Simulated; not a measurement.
`F[Si](F)(Cl)Cl` + `CC(=O)O` → `CC(=O)O[Si](F)(Cl)Cl` + H–F at 500 K and 1 bar (ligand exchange at the Si–F bond).

Calculated with an electronic-structure code (gas phase, PBE0-D4/def2-TZVP geometries, no zero-point term in ΔE). CCSD(T)/CBS is the MP2 limit (def2-TZVPP, def2-QZVPP) plus CCSD(T) − MP2 in def2-TZVPP, frozen cores. This one scheme is used for every species. One conformer a species, not always the lowest.

```
               species  CCSD(T)/CBS energy (Eh)  H − E (kJ/mol)  S (J/(mol·K))
      `F[Si](F)(Cl)Cl`              -1408.46553            61.7          369.0
             `CC(=O)O`               -228.87529           193.9          329.7
`CC(=O)O[Si](F)(Cl)Cl`              -1536.92493           215.0          498.9
                   H–F               -100.39570            39.4          188.7
```

H − E and S are ideal-gas, rigid-rotor, harmonic terms from PBE0-D4/def2-TZVP, for one conformer and one mirror image of each species. 1 Eh = 2625.50 kJ/mol, R = 8.31446 J/(mol·K).

By hand: ΔE, ΔH, ΔS and ΔG.

ΔE = (-1536.92493) + (-100.39570) − (-1408.46553) − (-228.87529) = 0.02019 Eh = 53.0 kJ/mol. Δ(H − E) = 215.0 + 39.4 − 61.7 − 193.9 = -1.2, so ΔH = 51.8 kJ/mol. ΔS = 498.9 + 188.7 − 369.0 − 329.7 = -11.1 J/(mol·K). ΔG = 51.8 − 500 × (-11.1)/1000 = 57.3 kJ/mol.

By hand: the equilibrium constant, and the temperature at which ΔG would vanish if ΔH and ΔS stayed fixed.

log₁₀ K = −ΔG/(RT ln 10) = -6.0. ΔH and −TΔS have one sign here, so there is no such temperature.

The number of gas molecules stays the same, so ΔS is small and ΔH decides. A doubt of 5 kJ/mol in ΔE shifts log₁₀ K by 0.5 here. Other conformers and mirror images would add mixing entropy, several J/(mol·K) or more a flexible species. Modes under 60 cm⁻¹, often nearly free rotors, make the harmonic entropy too high. These are equilibria of isolated gas molecules and say nothing of rates. Largest T1 diagnostic: 0.015 (customary marks: 0.02 for closed shells, 0.045 for open ones).

ΔS is within the doubt of such terms, so its sign, and with it that verdict, could turn.

Wall times of runs on species here (2 to 11 atoms): PBE0-D4/def2-TZVPP single point (4 runs), 0.15 to 8.5 s each on 2 threads, plus one NVIDIA H100 GPU for one of the runs; CCSD(T)/def2-TZVPP single point (4 runs), 0.25 to 15 s each on 2 threads, plus one NVIDIA H100 GPU for 2 of the runs; MP2/def2-QZVPP single point (2 runs), 8.5 to 13 s each on 2 threads, plus one NVIDIA H100 GPU for one of the runs; PBE0-D4/def2-TZVP vibrational analysis (4 runs), 1.2 s to 2.8 min each on 2 threads, plus one NVIDIA H100 GPU for 2 of the runs. The processor was AMD EPYC 7R13 (where recorded). Some hosts and some GPUs were shared, so the times are rough. The program was a development build.
